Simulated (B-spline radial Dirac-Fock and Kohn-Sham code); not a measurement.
## Diagram lines of Pa⁴²⁺

System: Pa⁴²⁺, configuration [Kr] 4d10 4f3.

Calculated with an atomic code on a B-spline grid, using Dirac-Fock energy differences between relaxed states, corrected for Breit and QED terms. A line energy is the difference of two single-hole energies; the list is a selection of electric-dipole transitions between resolved j subshells. No correlation.

```
        line  energy (keV)  wavelength (Å)
 Kβ2' (K-N3)       111.821         0.11088
Kβ2'' (K-N2)       111.569         0.11113
  Kβ1 (K-M3)       108.455         0.11432
  Kβ3 (K-M2)       107.613         0.11521
  Kα1 (K-L3)        95.867         0.12933
  Kα2 (K-L2)        92.284         0.13435
 Lγ3 (L1-N3)        20.337         0.60964
 Lγ2 (L1-N2)        20.086         0.61728
 Lγ1 (L2-N4)        19.796         0.62632
 Lγ5 (L2-N1)        19.122         0.64837
 Lβ3 (L1-M3)        16.972         0.73052
 Lβ1 (L2-M4)        16.731         0.74105
 Lβ2 (L3-N5)        16.262         0.76241
Lβ15 (L3-N4)        16.213         0.76473
 Lβ4 (L1-M2)        16.130         0.76865
 Lβ6 (L3-N1)        15.540         0.79786
  Lη (L2-M1)        14.971         0.82814
 Lα1 (L3-M5)        13.318         0.93097
 Lα2 (L3-M4)        13.148         0.94298
  Lℓ (L3-M1)        11.389          1.0887
```
